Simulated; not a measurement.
A set of 12 reactions (ligand exchange), with CCSD(T)/CBS values in kJ/mol:

```json
{"reaction": "`[CH3][Ge]([OH])([OH])[Cl]` + NH₃ → `[CH3][Ge]([NH2])([OH])[Cl]` + H₂O", "ΔE": "23.5"}
{"reaction": "`FC([SiH3])[SiH2][SiH3]` + NH₃ → `N[SiH2]C(F)[SiH3]` + SiH₄", "ΔE": "-49.3"}
{"reaction": "`O[SiH](O)S[SiH3]` + `[OH][GeH3]` → `O[SiH](O)[O][GeH3]` + `[SiH3]S`", "ΔE": "-63.5"}
{"reaction": "`N#C[Si](F)(Cl)Cl` + `S[SiH2]Cl` → `F[Si](Cl)(Cl)S[SiH2]Cl` + `C#N`", "ΔE": "-40.9"}
{"reaction": "`[OH][AlH][CH2]O[SiH2]F` + `FBS` → `[OH][AlH][S]BF` + `CO[SiH2]F`", "ΔE": "-153.0"}
{"reaction": "`[CH3][AlH][CH3]` + HBr → `[CH3][AlH][Br]` + CH₄", "ΔE": "-182.8"}
{"reaction": "`CO[Si](O)([SiH3])Br` + `NC(N)=O` → `NC(=O)N[SiH3]` + `CO[SiH](O)Br`", "ΔE": "-56.8"}
{"reaction": "`B[SiH](C)[SiH3]` + `C=N` → `C=N[SiH](C)[SiH3]` + BH₃", "ΔE": "-45.8"}
{"reaction": "`F[Si](Cl)(Cl)S[SiH2]Cl` + `N[SiH2]F` → `F[SiH2]N[Si](F)(Cl)Cl` + `S[SiH2]Cl`", "ΔE": "-10.7"}
{"reaction": "`CS[SiH](N)O` + H₂S → `CS[SiH](O)S` + NH₃", "ΔE": "-3.6"}
{"reaction": "`C[O][In]([SH])[SH]` + NH₃ → `[NH2][In]([SH])[SH]` + CH₃OH", "ΔE": "17.3"}
{"reaction": "`[SiH3]C1(S)CO1` + `FC1NCO1` → `FC1OCN1[SiH3]` + `SC1CO1`", "ΔE": "-56.6"}
```

Computed with an electronic-structure code on PBE0-D4/def2-TZVP structures; ΔE is electronic, products minus reactants. CCSD(T)/CBS adds triple-zeta CCSD(T) − MP2 to the extrapolated MP2 energy (def2 sets, frozen cores). This one scheme is used for every species. Functionals use def2-TZVPP. B3LYP here is the variant with VWN-RPA as its local correlation; programs differ in this. Elements past krypton have def2 core potentials. For Br, Ge, In outer-core shells are correlated without core-valence functions, which leaves a few kJ/mol of doubt a bond. Scalar relativity is left out up to krypton. One conformer a species, not always the lowest. Close contacts that the SMILES don't draw, and that count in the energies: F···Al 2.04 Å in `[OH][AlH][S]BF`.

(1) Give the mean, mean absolute and largest difference (level minus CCSD(T)/CBS, kJ/mol) for: PBE-D4, r2SCAN-D4, B3LYP-D4, ωB97X-V, ωB97M-V, B2PLYP, PBE, PBE0, MP2/def2-TZVPP, SCS-MP2/def2-TZVPP, CCSD(T)/def2-TZVPP, MP2/def2-QZVPP, MP2/CBS(def2), CCSD/CBS(def2). (Best estimate.)

The largest T1 diagnostic in the set is 0.015, for `C[O][In]([SH])[SH]` (customary mark 0.02).

CCSD(T)/CBS is a level of theory with its own doubt, and the functionals carry their triple-zeta basis error, so these figures describe this set and don't rank the functionals.

Results:

(1) The calculation gave: 
| level | mean | mean absolute | largest |
| --- | --- | --- | --- |
| PBE-D4 | 9.0 | 11.1 | 23.6 |
| r2SCAN-D4 | 2.8 | 3.4 | 7.7 |
| B3LYP-D4 | 2.1 | 3.4 | 15.0 |
| ωB97X-V | 1.5 | 2.3 | 6.9 |
| ωB97M-V | 0.2 | 2.5 | -6.5 |
| B2PLYP | 0.1 | 4.4 | 10.9 |
| PBE | 9.1 | 10.4 | 21.4 |
| PBE0 | 4.8 | 6.3 | 14.2 |
| MP2/def2-TZVPP | -2.6 | 3.4 | -9.6 |
| SCS-MP2/def2-TZVPP | -2.8 | 5.3 | -11.0 |
| CCSD(T)/def2-TZVPP | 0.5 | 2.7 | 6.9 |
| MP2/def2-QZVPP | -3.0 | 4.2 | -10.7 |
| MP2/CBS(def2) | -3.1 | 5.2 | -10.8 |
| CCSD/CBS(def2) | -1.1 | 2.4 | -4.2 |

Wall-clock times of runs on species here (2 to 14 atoms): PBE-D4/def2-TZVPP single point (43 runs), 0.2 to 9 s each on 2 to 4 threads, plus one NVIDIA H100 GPU for 4 of the runs; B3LYP-D4/def2-TZVPP single point (43 runs), 0.25 to 19 s each on 2 to 4 threads, plus one NVIDIA H100 GPU for 4 of the runs; B97M-V/def2-TZVPP single point (30 runs), 0.55 to 24 s each on 2 to 4 threads; CCSD(T)/def2-QZVPP single point (13 runs), 1.4 s to 3.1 min each on 2 to 4 threads, plus one NVIDIA H100 GPU for one of the runs; MP2/def2-QZVPP single point (30 runs), 3.9 to 60 s each on 2 to 4 threads, plus one NVIDIA H100 GPU for 8 of the runs; PBE0-D4/def2-TZVP vibrational analysis (30 runs), 0.8 s to 3.9 min each on 2 to 4 threads, plus one NVIDIA H100 GPU for one of the runs. They ran on various AMD EPYC, Arm Neoverse and Intel Xeon processors (where recorded). Some hosts and some GPUs were shared with other jobs. The program was a development build.
